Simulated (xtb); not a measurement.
xtb input:

```bash
xtb mol.xyz --gfn 1 --sp --chrg 1 --uhf 1
```
mol.xyz:
```
3

Sr    -0.11955528    -0.42421036    -0.45772229
F      0.12207594     1.64112377     0.30935921
F      0.38271300     0.14998662     1.62324603
```

Which total energy does the run end on?

-10.36677 Eh (GFN1-xTB).
